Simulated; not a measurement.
Relaxation path of ZrF4 (intended: bonds Zr1–F2, Zr1–F3, Zr1–F4, Zr1–F5) (positions of Zr1 and F3 exchanged). Calculation: B3LYP (VWN5)/def2-TZVP with def2 ECPs, unrestricted.

```xyz
5

Zr     0.9106    -1.1602     1.1089
F      1.1997     0.8658    -1.1027
F      0.0000     0.0000     0.0000
F     -1.2049    -0.9485    -1.0264
F     -0.9053     1.2428     1.0201
```
Charge 0, spin multiplicity 3.

Energy above the end point at the optimiser's evaluations (trial steps that it rejected included):

```json
[
 {"evaluation": "1", "kcal/mol": "315.38"},
 {"evaluation": "2", "kcal/mol": "287.98"},
 {"evaluation": "3", "kcal/mol": "263.64"},
 {"evaluation": "4", "kcal/mol": "248.31"},
 {"evaluation": "5", "kcal/mol": "218.94"},
 {"evaluation": "6", "kcal/mol": "171.58"},
 {"evaluation": "7", "kcal/mol": "119.79"},
 {"evaluation": "8", "kcal/mol": "76.15"},
 {"evaluation": "9", "kcal/mol": "48.11"},
 {"evaluation": "10", "kcal/mol": "33.61"},
 {"evaluation": "11", "kcal/mol": "21.26"},
 {"evaluation": "12", "kcal/mol": "15.74"},
 {"evaluation": "13", "kcal/mol": "9.82"},
 {"evaluation": "14", "kcal/mol": "4.77"},
 {"evaluation": "15", "kcal/mol": "1.41"},
 {"evaluation": "16", "kcal/mol": "0.10"},
 {"evaluation": "17", "kcal/mol": "0.05"},
 {"evaluation": "18", "kcal/mol": "0.01"},
 {"evaluation": "19", "kcal/mol": "0.00"},
 {"evaluation": "20", "kcal/mol": "0.00"},
 {"evaluation": "21", "kcal/mol": "0.00"}
]
```

Distances along the way (Å):

```
evaluation  Zr1–F4  Zr1–F2  Zr1–F5
----------  ------  ------  ------
1             3.01    3.01    3.01
5             2.73    2.64    2.92
9             1.88    1.92    3.11
13            1.92    1.90    2.64
17            1.90    1.91    2.12
21            1.91    1.91    2.13
```

Outcome: the intended bonds are there; minimum (C2v). Spin–orbit coupling is left out, which matters for heavy atoms. The multiplicity was held at 3, so this is a minimum of an excited triplet state; the ground state of ZrF4 (d⁰) is a tetrahedral closed-shell singlet, which was not calculated here. <S²> = 2.01.
